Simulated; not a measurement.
Results of a calculation; reference values are marked as such.
As2+, 31 electrons, occupied as [Ar] 3d10 4s1 4p2 (not the ground configuration). Level of theory: scalar-relativistic Kohn-Sham, PBE, spin-polarised, spherical densities, finite nucleus; open shells are filled with parallel spins first; Fermi nuclear charge, rms radius 4.0968 fm (a radial shooting solver on a logarithmic mesh with Libxc functionals).

X-ray form factor f0, the Fourier transform of the density (f0(0) = 31):

sin(theta)/lambda (1/angstrom)  f0 (electrons)
0.05                                    30.584
0.1                                     29.452
0.15                                    27.879
0.2                                     26.141
0.25                                    24.412
0.3                                     22.764
0.4                                     19.724
0.5                                     16.970
0.6                                     14.521
0.8                                     10.748
1                                        8.413
1.25                                     6.820
1.5                                      5.915
2                                        4.607

Timing: the run behind this took 0.16 s of wall time on one thread (processor not recorded).
